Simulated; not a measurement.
Values are calculated unless marked as measured or tabulated.
The mendelevium ion Md70+, configuration [Ar] 3d10 4s2 4p1.

Code: a radial shooting solver on a logarithmic mesh with Libxc functionals. Model: scalar-relativistic Kohn-Sham, exchange-only LDA, spin-polarised, spherical densities, point nucleus; open shells are filled with parallel spins first (spin-orbit coupling, left out, can overturn this in heavy ions).

Energy parts (Ry):
| part | energy |
|---|---|
| total | -62137.3012 |
| kinetic | 78788.6095 |
| electron-nucleus | -149233.6233 |
| Hartree | 9009.6868 |
| exchange | -701.9742 |

Orbitals (lengths in bohr, moments of r in powers of bohr; r(max) is where P^2 peaks; r(90%) holds 90 % of the orbital's charge):
| orbital | occ. | eigenvalue (Ry) | <1/r> | r(max) | <r^2> | r(90%) |
|---|---|---|---|---|---|---|
| 1s up | 1 | -11121.93 | 148.0 | 0.006747 | 0.0001977 | 0.0221 |
| 1s down | 1 | -11121.78 | 148.0 | 0.006747 | 0.0001977 | 0.0221 |
| 2s up | 1 | -2432.790 | 34.95 | 0.04141 | 0.002908 | 0.0774 |
| 2s down | 1 | -2432.700 | 34.95 | 0.04141 | 0.002908 | 0.0774 |
| 2p up | 3 | -2010.365 | 27.32 | 0.03655 | 0.002759 | 0.0777 |
| 2p down | 3 | -2010.249 | 27.32 | 0.03655 | 0.002759 | 0.0777 |
| 3s up | 1 | -868.0438 | 12.95 | 0.1172 | 0.01814 | 0.185 |
| 3s down | 1 | -867.9102 | 12.95 | 0.1172 | 0.01813 | 0.185 |
| 3p up | 3 | -751.6072 | 10.86 | 0.1221 | 0.02004 | 0.196 |
| 3p down | 3 | -751.4540 | 10.86 | 0.1221 | 0.02003 | 0.196 |
| 3d up | 5 | -670.1509 | 9.955 | 0.09973 | 0.01656 | 0.183 |
| 3d down | 5 | -670.0141 | 9.957 | 0.09973 | 0.01656 | 0.183 |
| 4s up | 1 | -429.6789 | 6.338 | 0.2464 | 0.06934 | 0.351 |
| 4s down | 1 | -429.0055 | 6.343 | 0.2462 | 0.06929 | 0.351 |
| 4p up | 1 | -385.9151 | 5.559 | 0.2621 | 0.07804 | 0.374 |
| 4p down | 0 | -385.2138 | 5.561 | 0.2619 | 0.07800 | 0.374 |

The highest occupied level is 4p up at -5250.6 eV. Summed over all electrons, <r^2> = 0.5615 bohr^2, which gives a Langevin (diamagnetic) susceptibility term of -0.445 x 10^-6 cm^3/mol. Spin moment in Bohr magnetons: 1.

Timing: the run behind this took 0.17 s of wall time on one thread (processor not recorded).
